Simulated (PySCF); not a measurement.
Predicted microwave data (PBE0/pcSseg-1 in PySCF (dipole) on a GFN2-xTB geometry, gas phase) for one isomer of C4H14O2Si2:

- Rotational constants: A = 1420, B = 1090, C = 802.3 MHz
- Dipole components: |μa| = 1.64 D, |μb| = 0.86 D, |μc| = 0.44 D
- Inertial defect: -189.63 u·Å²
- κ: -0.07

**Question.** Which structure is it? (One computed conformer of each.)
A. `[CH3:1][O:2][CH2:3][Si@@H:4]([CH3:5])[O:6][SiH2:7][CH3:8]` with C1–O2–C3–Si4 -174°, O2–C3–Si4–C5 -62°, C3–Si4–O6–Si7 -40°, Si4–O6–Si7–C8 -46°
B. `[CH3:1][CH2:2][Si@@H:3]([O:4][CH3:5])[O:6][SiH2:7][CH3:8]` with C1–C2–Si3–O4 -58°, C2–Si3–O4–C5 169°, C2–Si3–O6–Si7 -57°, Si3–O6–Si7–C8 -49°
C. `[CH3:1][O:2][SiH2:3][O:4][CH2:5][C@@H:6]([CH3:7])[SiH3:8]` with C1–O2–Si3–O4 176°, O2–Si3–O4–C5 52°, Si3–O4–C5–C6 -168°, O4–C5–C6–C7 -160°

**Answer.** A. It is COC[Si@@H](C)O[SiH2]C, an asymmetric top, point group C1. The candidates at the same level (rigid rotor, commonest isotopes):

```tsv
SMILES	A (MHz)	B (MHz)	C (MHz)	μa (D)	μb (D)	μc (D)	Δ (u·Å²)	point group	rotor
CO[SiH2]OC[C@@H](C)[SiH3]	3023	603.9	532.0	2.02	1.29	0.39	-54.11	C1	near-prolate asymmetric top
COC[Si@@H](C)O[SiH2]C	1420	1090	802.3	1.64	0.86	0.44	-189.63	C1	asymmetric top
CC[Si@@H](OC)O[SiH2]C	1536	1019	811.1	0.67	0.66	0.81	-201.71	C1	asymmetric top
```

`CC[Si@@H](OC)O[SiH2]C` has A 8 % too high; `CO[SiH2]OC[C@@H](C)[SiH3]` has A 113 % too high. No structure here is proved a minimum.

Timing: 3 timed runs behind this (PBE0/pcSseg-1 NMR shielding; inputs of 22 atoms) took 41 s to 2.2 min of wall time each, on one thread of Arm Neoverse V1 or Intel Xeon at 2.5 GHz. The hosts were shared with other jobs, which can slow a run.
